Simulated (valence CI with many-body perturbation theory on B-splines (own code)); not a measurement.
Values are calculated unless marked as measured or tabulated.
**A CI+MBPT run for Ts⁴⁶⁺**

Method: configuration interaction combined with many-body perturbation theory (CI+MBPT): three valence electrons over a frozen Dirac-Fock core [Xe] 4f14, a basis of 5 s, 5 p, 4 d, 4 f functions for each j, with the one-electron correlation potential Σ1 (screened to all orders), the two-electron term Σ2, the three-electron term Σ3, Breit, model QED; selected single and double excitations, second order for the rest, scaled by the run's own slope (own B-spline code, finite nucleus).

Command, and the settings that its task file holds:

```sh
python run_cv.py task.json out
```

```
atom Ts  Z=117  mass_number=294  rms_radius_fm=6.1289
core [Xe] 4f14
valence 5d3
avg = 1
basis = S
breit = 1
cap = 20000
capref = 1200
cscale = 1
de = 0.0
dress = 0
eps = 2e-08
extrap = 1
h = 0.27
hh = 1
l2 = 3
lcore = 6
maxit = 60
n2 = 5
natural = 1
nlev = 30
nno = [2, 2, 2, 2, 0]
nroot = 26
nsp = [3, 3, 2, 2, 0]
pt2 = 1
qed = 1
rpa = 1
s1 = 1
s2 = 1
s3 = 1
screen = 1
tol = 2e-05
whole = 1
```

It took 72 s on 1 thread of Arm Neoverse N1, with other jobs on the host.

Log. The first blocks belong to the next ion, which gives the ionisation energy. Fields: 2J, parity (1 odd), roots, reference size, generating configurations, candidates as configurations/state functions, variational space P, stored matrix elements, Davidson steps; e2 is the range of second-order energies in hartree. The first line gives the box (bohr), its intervals, the orbitals and the steps of their self-consistent field. Window is the range of levels sought, series limit the energy at which the first omitted orbital would enter, core excitation an estimate of the first excitation out of the core, left out the lowest levels not solved, and shifts from estimates the range by which levels moved from their first estimate, all in cm⁻¹.

```
rmax 4.0 intervals 57 orbitals 31 references ['5d3', '5d2 5f', '5d2 6s', '5d2 6p', '5d 5f2'] scf 3 t 2.4
2J=4 par=0 roots 2 ref 42 generators 2 cand 170/170 P 188/188 nnz 0 it 0
2J=4 par=0 roots 2 ref 42 generators 3 cand 24/24 P 204/204 nnz 0 it 0
   second order: generators 8 cand 8/8 e2 -0.00000 -0.00000
2J=0 par=0 roots 2 ref 17 generators 3 cand 68/68 P 85/85 nnz 0 it 0
   second order: generators 6 cand 0/0 e2 -0.00000 -0.00000
reference levels 487, estimated 19, window 1181571 1/cm; series limit 8295107, core excitation 1476964
2J=3 par=0 roots 5 ref 57 generators 6 cand 322/723 P 430/1057 nnz 0 it 0
2J=3 par=0 roots 5 ref 57 generators 9 cand 431/974 P 493/1219 nnz 0 it 0
   second order: generators 11 cand 538/1074 e2 -0.00000 -0.00000
2J=5 par=0 roots 5 ref 67 generators 4 cand 368/960 P 426/1192 nnz 0 it 0
2J=5 par=0 roots 5 ref 67 generators 8 cand 459/1226 P 492/1390 nnz 0 it 4
   second order: generators 9 cand 393/1028 e2 -0.00000 -0.00000
2J=1 par=0 roots 2 ref 32 generators 2 cand 158/249 P 365/571 nnz 0 it 0
2J=1 par=0 roots 2 ref 32 generators 5 cand 379/588 P 436/686 nnz 0 it 0
   second order: generators 8 cand 446/649 e2 -0.00000 -0.00000
2J=9 par=0 roots 3 ref 50 generators 3 cand 129/265 P 316/757 nnz 0 it 0
2J=9 par=0 roots 3 ref 50 generators 7 cand 438/1039 P 353/863 nnz 0 it 0
   second order: generators 9 cand 401/933 e2 -0.00000 -0.00000
2J=7 par=0 roots 3 ref 61 generators 2 cand 173/439 P 376/993 nnz 0 it 0
2J=7 par=0 roots 3 ref 61 generators 6 cand 473/1285 P 435/1162 nnz 0 it 0
   second order: generators 7 cand 414/1116 e2 -0.00000 -0.00000
2J=11 par=0 roots 1 ref 31 generators 1 cand 125/227 P 200/403 nnz 0 it 0
2J=11 par=0 roots 1 ref 31 generators 2 cand 373/765 P 226/466 nnz 0 it 0
   second order: generators 4 cand 347/702 e2 -0.00000 -0.00000
left out: unestimated 2245544, estimated none, shifts from estimates -2 to 0
operators 8.0
```

The Davidson iterations converged.

The last digits are not significant, and no measured levels were compared; by estimate large intervals hold to a few tenths of a per cent, small ones and those within an open d or f shell to about a per cent. The list stops below the first excitations out of the core. Only levels of the ground parity were solved; by the run's estimate the other parity begins above the list, which can be wrong where configurations are misplaced. The start configuration was taken from a lighter ion of the sequence.

```
Valence energy                            : -210.9832 hartree
Ionisation energy                         : 1863.3 eV
Reference configurations for the orbitals : 5d3, 5d2 5f, 5d2 6s, 5d2 6p, 5d 5f2
Radial orbitals                           : 31
Box radius                                : 4.01 bohr
Largest variational space                 : 1390
Lowest levels                             : (5d3/2^3) J=3/2 0.00, (5d3/2^2 5d5/2) J=5/2 [a] 50.12, (5d3/2^2 5d5/2) J=3/2 51.95, (5d3/2^2 5d5/2) J=1/2 53.99, (5d3/2^2 5d5/2) J=9/2 54.02, (5d3/2^2 5d5/2) J=7/2 54.14, (5d3/2^2 5d5/2) J=5/2 [b] 62.55, (5d3/2 5d5/2^2) J=7/2 [a] 103.41, (5d3/2 5d5/2^2) J=9/2 105.48, (5d3/2 5d5/2^2) J=3/2 [a] 106.75, (5d3/2 5d5/2^2) J=1/2 107.87, (5d3/2 5d5/2^2) J=5/2 [a] 107.87, (5d3/2 5d5/2^2) J=11/2 108.91, (5d3/2 5d5/2^2) J=7/2 [b] 111.64 eV
```

Levels are named by their leading jj configuration (3d3/2^4 stands for four electrons in 3d with j = 3/2), which in mixed levels can hold well under half, so a name can repeat and another be missing. Letters in brackets count levels of one name in rising energy.
